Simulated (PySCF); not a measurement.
Start geometry of CoMe(CO)4 (`[CH3][Co](<-[C-]#[O+])(<-[C-]#[O+])(<-[C-]#[O+])<-[C-]#[O+]`) from GFN2-xTB (Å):
```
atom  x, y, z in Å
Co1    0.0644   -0.0738   -0.5499
C2    -0.0210   -0.0235    1.4927
H3    -1.0784   -0.0183    1.8748
H4     0.6016    0.8707    1.9008
H5     0.4916   -0.9098    1.8688
C6    -0.0080    0.0333   -2.3387
O7     0.0276    0.0264   -3.4703
C8     1.8335    0.0097   -0.3147
O9     2.8724    0.0036    0.0878
C10   -0.8927    1.5414   -0.2673
O11   -1.4569    2.4848    0.0571
C12   -0.8757   -1.5397   -0.2958
O13   -1.5276   -2.4569   -0.0230
```

Task: What comes out of this run: PBE0-D3(BJ)/def2-SVP geometry optimisation, gas phase in PySCF 2.14.0?

Result: 
```
atom  x, y, z in Å
Co1    0.0122   -0.0014   -0.4884
C2    -0.0008   -0.0157    1.5603
H3    -1.0336   -0.0026    1.9340
H4     0.5262    0.8664    1.9478
H5     0.4987   -0.9193    1.9349
C6     0.0220    0.0115   -2.2700
O7     0.0258    0.0197   -3.4083
C8     1.7860    0.0008   -0.2844
O9     2.9095    0.0035   -0.0887
C10   -0.8890    1.5246   -0.2878
O11   -1.4706    2.4863   -0.0952
C12   -0.8879   -1.5306   -0.3074
O13   -1.4678   -2.4952   -0.1246
```

The energy falls by 8.5 kcal/mol over 8 energy and gradient evaluations, the largest force component goes from 0.0663 to 1.7e-04 Eh/bohr, and the atoms move by 0.095 Å rms after alignment. The bond that changes most is Co1–C10 (ends: cobalt bonded to 5 C; carbon bonded to Co and O), which shortens by 0.115 Å. Bonds longer at the end by more than 0.005 Å: 4 of 12; shorter: 6. Among the angles that change most is Co1–C8–O9, from 166.1° to 176.7°. Rotational constants go from 980.0, 975.0, 959.1 to 997.6, 983.5, 973.0 MHz. The orientation of the end geometry is arbitrary; only internal coordinates are fixed.

The run used 172 basis functions and 71 SCF cycles in all. Hardware: one thread, Intel Xeon at 2.50 GHz (x86_64), shared host. Cost: 7.6 min wall, 5.7 min CPU, 0.72 GiB resident at most.

Not checked by PBE0-D3(BJ)/def2-SVP frequencies.
